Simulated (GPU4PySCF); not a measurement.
Hf(Cp)2(Cl)2 (C₁₀H₁₀Cl₂Hf), SMILES [Cl][Hf+2][Cl].c1cc[cH-]c1.c1cc[cH-]c1 (of its parts, which are bonded in the computed structure), neutral, multiplicity 1.

Coordinates come from a ωB97X-D3(BJ)/def2-TZVP optimisation. The multiplicity is an assumed one; no other spin state was optimised. The isomer is the one that the SMILES or the coordinates give; other isomers of the formula were not compared. The def2 effective core potentials stand for the cores of Hf; spin–orbit coupling is left out.

Two levels are set side by side: PBE/def2-TZVPD (GPU4PySCF) and ωB97M-V/def2-TZVPD (GPU4PySCF). Same geometry, gas phase. Differences are taken from unrounded values.

| quantity | PBE |
|---|---|
| orbital gap (eV) | 3.59 |
| highest occupied level (eV) | -5.96 |
| lowest empty level (eV) | -2.38 |
| dipole moment (D) | 4.23 |
| mean polarisability (bohr³) | 169.6 |

Problem. These are the PBE values. What does ωB97M-V give? (An estimate is asked for; the answer gives what the named calculation found.)

Solution. 
```csv
quantity,ωB97M-V,PBE minus ωB97M-V
orbital gap (eV),9.43,-5.84
highest occupied level (eV),-9.01,3.04
lowest empty level (eV),0.42,-2.79
dipole moment (D),4.57,-0.33
mean polarisability (bohr³),163.5,6.0
```

Without exact exchange PBE keeps part of each electron's self-repulsion, which lifts occupied levels and narrows the gap. PBE's more diffuse valence density responds more strongly to a field. Differences between two approximate levels are no errors against the true value.
